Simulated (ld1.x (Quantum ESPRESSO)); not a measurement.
Configuration tests for niobium (TM)

* Element: Nb
* Generator: ld1.x (Quantum ESPRESSO) 7.5
* Type: norm-conserving Troullier–Martins (Kleinman–Bylander form)
* Functional: PBE
* Relativity: scalar-relativistic
* Frozen core: [Ar] 3d10
* Valence charge: 13
* Reference configuration: 4s2 4p6 4d4.5 5s0.5 5p0
* Partial waves: 4p (bound): rc 1.15 bohr; 4d (bound): rc 1.45 bohr; 4s (bound): rc 1.75 bohr
* Local potential: the s channel
* Core correction: Bessel-smoothed model core, default radius (core density twice the valence density)

Occupied shells without a wave of their own: 5s. They enter only through the test configuration that unscreens the potential, and ld1.x also counts them in the model core charge.

Energies are relative to the spin-unpolarised reference configuration 4s2 4p6 4d4.5 5s0.5 5p0; without spin polarisation the order of configurations can differ from experiment. The frozen-core shift is the all-electron ΔE with the core orbitals held at their reference shape minus the fully relaxed ΔE.

ld1.x takes every shell without a wave as core, so the model core holds the 5s electrons as well and exchange and correlation see them twice. This cancels in the reference configuration, but the file is broken for other ones, and its errors say nothing about a proper core correction.

```
valence configuration  charge  ΔE all-electron (eV)  error AE − PS (meV)  frozen-core shift (meV)
  4s2 4p6 4d4 5s1 5p0       0                -0.558                 +333                     -1.1
  4s2 4p6 4d4 5s0 5p0      +1                 6.079                 -475                     +0.3
  4s2 4p6 4d3 5s0 5p0      +2                20.119                 -726                     -1.1
  4s1 4p6 4d4 5s1 5p0      +1                63.455                 +675                      +19
  4s2 4p6 4d3 5s1 5p1       0                 2.233                 +579                     -3.5
  4s2 4p6 4d2 5s0 5p0      +3                44.844                 -984                     -1.7
  4s2 4p6 4d4 5s0 5p1       0                 2.394                 -266                     -0.7
```

A variational frozen-core shift is positive and of second order in the change. This column holds negative values, so the frozen-core run of ld1.x carries numerical noise or an error of first order here, and the column gives no more than the rough size of the effect.

The potential misses its own reference levels by up to 0.6 eV.

The run behind this took 4.1 s of wall time on one thread (processor not recorded).
